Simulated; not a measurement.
C3H8AlF, SMILES `[CH3][Al]([CH3])[CH2]F`, relaxed with RKS PBE-D4/def2-SVP in the Gaussian-basis code of the program from a rough embedded geometry. The force threshold is 0.03 eV/Å; the program also tests the step.

Total charge 0; spin multiplicity 1.

Start:

```xyz
13

C    -0.206    1.929    0.230
Al   -0.022    0.007    0.004
C    -1.280   -0.903   -1.201
C     1.430   -1.086    0.920
F     2.652   -0.521    0.560
H    -1.168    2.199    0.709
H     0.612    2.281    0.975
H    -0.032    2.451   -0.701
H    -1.059   -2.044   -1.199
H    -2.338   -0.813   -0.826
H    -1.216   -0.516   -2.216
H     1.331   -2.117    0.674
H     1.294   -0.866    2.073
```

Question: By how much does the energy fall, and how many steps does the optimiser take? (Best estimate.)

Answer: The calculation gave: 39.63 kJ/mol, in 13 steps, 1 of them rejected.

Question: Which bonds change most? (Estimate.)

Answer: The calculation gave: C4–H13 from 1.182 to 1.119 Å; C4–H12 from 1.065 to 1.119 Å; C3–H9 from 1.162 to 1.109 Å; C1–H7 from 1.161 to 1.109 Å.

Question: Give the relaxed structure. (Estimate.)

Answer: the program gave:
```xyz
13

C    -0.066    1.966    0.146
Al   -0.033    0.008   -0.018
C    -1.382   -0.983   -1.059
C     1.419   -1.021    0.898
F     2.335   -0.166    1.535
H    -1.015    2.320    0.604
H     0.773    2.339    0.768
H     0.000    2.460   -0.847
H    -1.290   -2.086   -0.979
H    -2.414   -0.707   -0.750
H    -1.310   -0.724   -2.139
H     1.979   -1.676    0.184
H     1.004   -1.730    1.658
```
